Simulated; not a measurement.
All-electron atom: Lr in [Rn] 5f14 7s2 7p1.

Calculated with a radial shooting solver on a logarithmic mesh with Libxc functionals: scalar-relativistic Kohn-Sham, Slater X-alpha with alpha = 0.57, spin-polarised, spherical densities, finite nucleus; open shells are filled with parallel spins first (spin-orbit coupling, left out, can overturn this in heavy ions); Fermi nuclear charge, rms radius 5.95 fm (estimated from 0.836 A^(1/3) + 0.57 fm).

Energy parts (Ry):
| part | energy |
|---|---|
| total | -74764.1141 |
| kinetic | 92921.4374 |
| electron-nucleus | -194051.7326 |
| Hartree | 27309.6776 |
| exchange | -943.4965 |

Orbitals (lengths in bohr, moments of r in powers of bohr):
orbital  occ.  eigenvalue (Ry)      <r>
1s up       1        -11278.37  0.01144
1s down     1        -11278.37  0.01144
2s up       1        -2204.787  0.04797
2s down     1        -2204.787  0.04797
2p up       3        -1746.877  0.04639
2p down     3        -1746.877  0.04639
3s up       1        -575.3198   0.1243
3s down     1        -575.3198   0.1243
3p up       3        -451.4123   0.1314
3p down     3        -451.4123   0.1314
3d up       5        -362.0591   0.1203
3d down     5        -362.0591   0.1203
4s up       1        -155.4358   0.2665
4s down     1        -155.4357   0.2665
4p up       3        -115.2025   0.2925
4p down     3        -115.2024   0.2925
4d up       5        -81.21635   0.3021
4d down     5        -81.21627   0.3021
4f up       7        -47.47843   0.2907
4f down     7        -47.47835   0.2907
5s up       1        -36.34814   0.5360
5s down     1        -36.34803   0.5360
5p up       3        -23.27686   0.6116
5p down     3        -23.27676   0.6116
5d up       5        -11.46836   0.7045
5d down     5        -11.46819   0.7044
5f up       7         -0.80522    1.009
5f down     7         -0.80456    1.009
6s up       1         -5.16941    1.178
6s down     1         -5.16858    1.178
6p up       3         -2.20010    1.520
6p down     3         -2.19879    1.519
7s up       1         -0.40470    3.439
7s down     1         -0.37500    3.348
7p up       1         -0.09568    5.764
7p down     0         -0.04110    5.811

The highest occupied level is 7p up at -1.302 eV. The density falls to 0.001 e/bohr^3 at r = 5.29 bohr. Spin moment in Bohr magnetons: 1.

Run time: the run behind this took 0.47 s of wall time on one thread (processor not recorded).
